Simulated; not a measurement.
Single points on B(NHMe2)H3 (C₂H₁₀BN).

```yaml
crystal:
  periodic: [false, false, false]
  atoms:
    - {symbol: B, position_ang: [0.160611, 0.302509, -1.476740]}
    - {symbol: N, position_ang: [0.163573, 0.307564, 0.153940]}
    - {symbol: C, position_ang: [0.951700, -0.801455, 0.701721]}
    - {symbol: C, position_ang: [-1.196604, 0.340336, 0.701643]}
    - {symbol: H, position_ang: [0.627873, 1.181202, 0.408216]}
    - {symbol: H, position_ang: [1.969761, -0.748016, 0.297953]}
    - {symbol: H, position_ang: [0.499072, -1.744583, 0.367816]}
    - {symbol: H, position_ang: [0.976790, -0.771754, 1.802597]}
    - {symbol: H, position_ang: [-1.186077, 0.381843, 1.802369]}
    - {symbol: H, position_ang: [-1.723152, 1.211770, 0.294583]}
    - {symbol: H, position_ang: [-1.723737, -0.564498, 0.371129]}
    - {symbol: H, position_ang: [1.339801, 0.339461, -1.811093]}
    - {symbol: H, position_ang: [-0.460722, 1.305641, -1.810504]}
    - {symbol: H, position_ang: [-0.398919, -0.740009, -1.803612]}
basis:
  gaussian: {orbitals: def2-TZVP, initial_orbitals: start.molden}
hamiltonian: {xc: pbe0, dispersion: d4}
scf: {omitted_lower_state_checks: [starts]}
output: {orbitals: {seedname: orbitals}}
```

The file start.molden holds the orbitals of an earlier run on this structure, at another level or in another basis.

```sh
$ dft run in.yaml --threads 4 --pin off --events-out ev --progress --plain --max-ram 3916MiB
```

Shortened log:

```
Functional definition: PBE0
1124 factors; their error is unknown
mean field evaluation 1: about -4397.3140 eV, gradient 9.7e1 eV
mean field evaluation 2: about -4399.4577 eV, gradient 2.1e0 eV
mean field evaluation 4: about -4399.4490 eV, gradient 4.9e-1 eV
mean field evaluation 8: about -4399.4493 eV, gradient 1.3e-5 eV
mean field -4399.44931132 eV, -161.6767801372 hartree, gradient 1.3e-5 eV, S^2 0.000000; 0 other end points of the search recorded, 0 dependent functions left out
reference -4399.44934552 eV, -161.6767813940 hartree; 17, 17 occupied and 167, 167 virtual orbitals, 1124 factors
Total energy: -4399.64603126 eV, -161.6840094616 hartree
Checks for a lower state left out: starts
```

Run time 1.6 s (4 threads of Arm Neoverse V1 on a shared host).

First input, but with `gaussian: {orbitals: def2-TZVPD, initial_orbitals: start.molden}` (abridged; 2.6 s):

```
Functional definition: PBE0
mean field -4399.46738175 eV, -161.6774442133 hartree, gradient 1.8e-5 eV, S^2 0.000000
Total energy: -4399.66410923 eV, -161.6846738148 hartree
Checks for a lower state left out: starts
```

The first input with `hamiltonian: {xc: r2scan, dispersion: d4}`, `output: {forces: true, orbitals: {seedname: orbitals}}` (abridged; 3.2 s):

```
Functional definition: r2SCAN
mean field -4402.16243594 eV, -161.7764856281 hartree, gradient 1.4e-5 eV, S^2 0.000000
Total energy: -4402.22255554 eV, -161.7786949826 hartree
Atom 0 force    -0.010010    -0.019149    -0.333848 eV/Å
Atom 1 force     0.194093     0.364889    -0.221522 eV/Å
Atom 2 force     0.290211    -0.467913     0.203861 eV/Å
Atom 3 force    -0.550130    -0.021082     0.203794 eV/Å
Atom 4 force    -0.056071    -0.105622     0.017954 eV/Å
Atom 5 force    -0.263432     0.012372     0.098170 eV/Å
Atom 6 force     0.076937     0.251479     0.074762 eV/Å
Atom 7 force    -0.021579     0.008907    -0.255441 eV/Å
Atom 8 force     0.019568    -0.013969    -0.255327 eV/Å
Atom 9 force     0.157988    -0.210360     0.099191 eV/Å
Atom 10 force     0.164953     0.205440     0.073729 eV/Å
Atom 11 force    -0.257618    -0.010723     0.094764 eV/Å
Atom 12 force     0.132503    -0.221298     0.094592 eV/Å
Atom 13 force     0.122587     0.227028     0.105322 eV/Å
Dipole moment:    -0.008615    -0.016639     1.080017 e Å
Checks for a lower state left out: starts
```

As the first input, with `hamiltonian: {xc: {name: B3LYP}, dispersion: d4}` (abridged; 1.7 s):

```
Functional definition: B3LYP
mean field -4405.50513439 eV, -161.8993275301 hartree, gradient 2.3e-5 eV, S^2 0.000000
Total energy: -4405.88152586 eV, -161.9131596617 hartree
Checks for a lower state left out: starts
```

First input, but with `hamiltonian: {xc: {name: revPBE}, dispersion: d4}` (abridged; 1.4 s):

```
Functional definition: revPBE
mean field -4403.52503098 eV, -161.8265600721 hartree, gradient 1.2e-5 eV, S^2 0.000000
Total energy: -4404.38332192 eV, -161.8581016823 hartree
Checks for a lower state left out: starts
```

First input, but with `gaussian: {orbitals: def2-SVP, initial_orbitals: start.molden}` (abridged; 0.95 s):

```
Functional definition: PBE0
mean field -4394.67650585 eV, -161.5013827712 hartree, gradient 1.0e-5 eV, S^2 0.000000
Total energy: -4394.87322037 eV, -161.5086118965 hartree
Checks for a lower state left out: starts
```

The first input with `gaussian: {orbitals: 6-31G}`, `hamiltonian: {xc: {name: B3LYP}, dispersion: d4}` (abridged; 0.7 s):

```
Functional definition: B3LYP
mean field evaluation 16: about -4402.4708 eV, gradient 2.7e-5 eV
mean field -4402.47076178 eV, -161.7878163936 hartree, gradient 2.7e-5 eV, S^2 0.000000
Total energy: -4402.84707878 eV, -161.8016457882 hartree
Checks for a lower state left out: starts
```

Geometry: PBE0-D4/def2-SVP.

B3LYP takes the VWN-RPA correlation.
